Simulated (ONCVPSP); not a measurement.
BLYP ONCV dataset for europium (Eu), scalar-relativistic all-electron reference.

ONCVPSP 4.0.1 was run on this input:

```
# ATOM AND REFERENCE CONFIGURATION
# atsym  z   nc   nv     iexc    psfile
  Eu 63.00    9    4  -106131      upf
#
#   n    l    f
    1    0    2.00
    2    0    2.00
    2    1    6.00
    3    0    2.00
    3    1    6.00
    3    2   10.00
    4    0    2.00
    4    1    6.00
    4    2   10.00
    4    3    7.00
    5    0    2.00
    5    1    6.00
    6    0    2.00
#
# PSEUDOPOTENTIAL AND OPTIMIZATION
# lmax
    3
#
#   l,   rc,      ep,       ncon, nbas, qcut
    0    2.35    0.00    4    7    4.40
    1    2.65    0.00    4    8    5.30
    2    2.00    0.16    4    7    4.60
    3    0.85    0.00    4    8   18.40
#
# LOCAL POTENTIAL
# lloc, lpopt,  rc(5),   dvloc0
    4    5    0.65    2.00
#
# VANDERBILT-KLEINMAN-BYLANDER PROJECTORs
# l, nproj, debl
    0    3    3.80
    1    1    3.20
    2    3    2.20
    3    1    1.60
#
# MODEL CORE CHARGE
# icmod, fcfact, rcfact
    1    0.50    0.00
#
# LOG DERIVATIVE ANALYSIS
# epsh1, epsh2, depsh
   -3.00    5.00    0.02
#
# OUTPUT GRID
# rlmax, drl
    6.00    0.01
#
# TEST CONFIGURATIONS
# ncnf
    4
# nvcnf
#   n    l    f
    4
    4    3    7.00
    5    0    2.00
    5    1    6.00
    6    0    1.00
#
    4
    4    3    7.00
    5    0    2.00
    5    1    6.00
    6    0    0.00
#
    4
    4    3    6.00
    5    0    2.00
    5    1    6.00
    6    0    0.00
#
    5
    4    3    6.00
    5    0    2.00
    5    1    6.00
    6    0    2.00
    5    2    1.00
#
```

Command:

```bash
oncvpsp.x < Eu.dat > Eu.out
```

Resulting log (shortened: citation, most of the input echo, consistency checks and plot data are left out):

```
ONCVPSP  (Optimized Norm-Conservinng Vanderbilt PSeudopotential)
scalar-relativistic version 4.0.1

LXC   Exchange
LXC     Becke 88 (GGA)
LXC   Correlation
LXC     Lee, Yang & Parr (GGA)
LXC     [1] C. Lee, W. Yang, and R. G. Parr,  Phys. Rev. B 37, 785 (1988)

sratom123: lschfb convergence ERROR n,l,iter=   4   3   4
```

The run stopped because the all-electron bound-state solver failed for one shell.

The run took about 0.12 s on one core of a shared server CPU.
